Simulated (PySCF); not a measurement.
The PySCF input:
```python
from pyscf import gto, scf, dft

mol = gto.M(
    atom='''
B    -0.00000000   -0.00000000   -1.29965053
Cl    0.00000000    0.00000000    0.38225016
''',
    basis='6-311g**',
    spin=2,
    verbose=4,
)

mf = dft.UKS(mol)
mf.xc = 'b3lyp'
mf.kernel()
```

Q: What does this run give for the Mulliken (on the basis functions themselves) charges in atom order, HOMO energy?

A: 
```json
{
  "Mulliken (on the basis functions themselves) charges in atom order": "B1 0.01, Cl2 -0.01",
  "HOMO energy": "-4.68 eV"
}
```

These values belong to the triplet that `spin=2` sets, which is an excited state: BCl's ground state is a singlet. The HOMO is the highest occupied spin-up level.
